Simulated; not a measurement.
Reactions of `BB[SiH3]`.

Gas-phase electronic energies from the program, PBE0-D4/def2-TZVP geometries. CCSD(T)/CBS is the MP2 limit (def2-TZVPP, def2-QZVPP) plus CCSD(T) − MP2 in def2-TZVPP, frozen cores. This one scheme is used for every species. Functionals use def2-TZVPP. For Ge outer-core shells are correlated without core-valence functions, which leaves a few kJ/mol of doubt a bond. Scalar relativity is left out up to krypton. One conformer a species, not always the lowest.

| reaction | PBE-D4 (kJ/mol) | CCSD/CBS(def2) (kJ/mol) | CCSD(T)/CBS(def2) (kJ/mol) |
| --- | --- | --- | --- |
| `BB[SiH3]` + `FBN([SiH3])[SiH3]` → `BN([SiH3])[SiH3]` + `FBB[SiH3]` | 29 | 25 | 25 |
| `BB[SiH3]` + `O[CH2][GeH3]` → `BB` + `O[CH2][GeH2][SiH3]` | -14 | -21 | -20 |
| `BB[SiH3]` + `C=C(S)Cl` → `BBCl` + `C=C([SiH3])S` | -134 | -158 | -157 |
| `BB[SiH3]` + `[CH3][AlH][CH2]CCl` → `BBCCCl` + `[CH3][AlH][SiH3]` | -15 | -16 | -14 |
| `BB[SiH3]` + CH₄ → `BBC` + SiH₄ | 11 | -2 | 0 |
| `BB[SiH3]` + `C[SiH2][NH][GeH3]` → `[SiH3][NH][GeH3]` + `BB[SiH2]C` | 8 | 9 | 8 |
| `BB[SiH3]` + NH₃ → `BBN` + SiH₄ | -117 | -129 | -128 |

Largest T1 diagnostic: 0.015, for `BB[SiH3]`.

Wall times of runs on species here (4 to 13 atoms): PBE-D4/def2-TZVPP single point (21 runs), 0.3 to 4 s each; PBE0-D4/def2-TZVP vibrational analysis (18 runs), 1.7 s to 3.5 min each. They ran on 2 to 4 threads of various AMD EPYC, Arm Neoverse and Intel Xeon processors (where recorded). Some hosts were shared with other jobs. The program was a development build.
